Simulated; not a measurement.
Values are calculated unless marked as measured or tabulated.
Species: Fm2+. Configuration: [Rn] 5f12.

Code: a radial shooting solver on a logarithmic mesh with Libxc functionals. Model: Dirac Kohn-Sham, exchange-only B88, spin-unpolarised, spherical densities, finite nucleus; open shells fill j = l - 1/2 first; Fermi nuclear charge, rms radius 5.89 fm (estimated from 0.836 A^(1/3) + 0.57 fm).

Energy parts (Ry):
total: -69752.9176
kinetic: 89786.1907
electron-nucleus: -184036.7307
Hartree: 25610.6315
exchange: -1113.0090

Orbitals (lengths in bohr, moments of r in powers of bohr; <r^-3> diverges for s and p1/2; r(max) is where P^2 peaks; r(90%) holds 90 % of the orbital's charge):
| orbital | occ. | eigenvalue (Ry) | r(90%) | <r^-3> | r(max) | <r^4> |
|---|---|---|---|---|---|---|
| 1s1/2 | 2 | -10448.64 | 0.0225 | - | 0.006922 | 1.242e-07 |
| 2s1/2 | 2 | -2016.897 | 0.0789 | - | 0.04254 | 0.00001608 |
| 2p1/2 | 2 | -1953.776 | 0.0677 | - | 0.02951 | 8.901e-06 |
| 2p3/2 | 4 | -1523.992 | 0.0828 | 48070 | 0.03955 | 0.00001967 |
| 3s1/2 | 2 | -522.8879 | 0.192 | - | 0.1207 | 0.0005711 |
| 3p1/2 | 2 | -493.2911 | 0.184 | - | 0.1110 | 0.0004748 |
| 3p3/2 | 4 | -392.1228 | 0.212 | 12370 | 0.1307 | 0.0008435 |
| 3d3/2 | 4 | -345.4173 | 0.188 | 2221 | 0.09982 | 0.0005219 |
| 3d5/2 | 6 | -325.9759 | 0.196 | 1620 | 0.1049 | 0.0006112 |
| 4s1/2 | 2 | -140.0072 | 0.400 | - | 0.2676 | 0.01113 |
| 4p1/2 | 2 | -126.1747 | 0.400 | - | 0.2626 | 0.01105 |
| 4p3/2 | 4 | -98.71211 | 0.454 | 3419 | 0.2999 | 0.01838 |
| 4d3/2 | 4 | -76.83507 | 0.456 | 586.6 | 0.2864 | 0.01837 |
| 4d5/2 | 6 | -71.95934 | 0.471 | 414.9 | 0.2967 | 0.02099 |
| 4f5/2 | 6 | -43.12580 | 0.464 | 107.6 | 0.2475 | 0.01954 |
| 4f7/2 | 8 | -41.77166 | 0.472 | 99.50 | 0.2519 | 0.02082 |
| 5s1/2 | 2 | -32.82400 | 0.800 | - | 0.5443 | 0.1814 |
| 5p1/2 | 2 | -27.09423 | 0.830 | - | 0.5550 | 0.2090 |
| 5p3/2 | 4 | -19.97783 | 0.946 | 879.9 | 0.6292 | 0.3532 |
| 5d3/2 | 4 | -11.58332 | 1.06 | 129.3 | 0.6658 | 0.5459 |
| 5d5/2 | 6 | -10.53187 | 1.10 | 89.59 | 0.6891 | 0.6374 |
| 5f5/2 | 6 | -1.41398 | 1.77 | 12.13 | 0.8183 | 5.077 |
| 5f7/2 | 6 | -1.27001 | 1.86 | 10.74 | 0.8362 | 6.285 |
| 6s1/2 | 2 | -5.35635 | 1.79 | - | 1.144 | 4.534 |
| 6p1/2 | 2 | -3.65980 | 2.03 | - | 1.239 | 7.402 |
| 6p3/2 | 4 | -2.58388 | 2.45 | 121.6 | 1.462 | 15.70 |

The highest occupied level is 5f7/2 at -17.279 eV. For comparison, the ionisation energy in NIST's Atomic Spectra Database is 23.2 eV (semi-empirical). In exact Kohn-Sham theory the highest level is minus the ionisation energy, but local and semilocal functionals leave it too shallow, through self-interaction and a potential that decays too fast; potentials with the right tail come closer. The electron density at the nucleus is 1.218e+07 e/bohr^3. Summed over all electrons, <r^2> = 53.10 bohr^2, which gives a Langevin (diamagnetic) susceptibility term of -42.1 x 10^-6 cm^3/mol.

Beside tabulated values, note that spin-unpolarised runs miss the spin-polarisation part of the exchange energy of open shells.

The run behind this needed 4.1 s of wall time on one thread (processor not recorded).
